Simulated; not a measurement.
CH4Al, SMILES `[CH3][AlH-]` (charge -1, multiplicity 3).

Cartesian coordinates (Å):
```xyz
6

C     -0.6469    -0.0278    -0.0404
Al     1.2950    -0.5433    -0.3726
H     -0.9016    -0.0803     1.0247
H     -1.3266    -0.7023    -0.5713
H     -0.8593     0.9898    -0.3886
H      2.4394     0.3639     0.3482
```
Charge -1, spin multiplicity 3.

Task: Give the CASSCF energy (equal to the ROHF energy, since a triplet in this active space is a single configuration) and the corrected energy for the program with frozen-core SC-NEVPT2@CASSCF(2e,2o)/aug-cc-pVTZ // B3LYP-D3(BJ)/def2-TZVPD.

Result: 
```
Property                   Result
-------------------  ------------
CASSCF energy        -282.0907 Ha
corrected energy     -282.3515 Ha
```
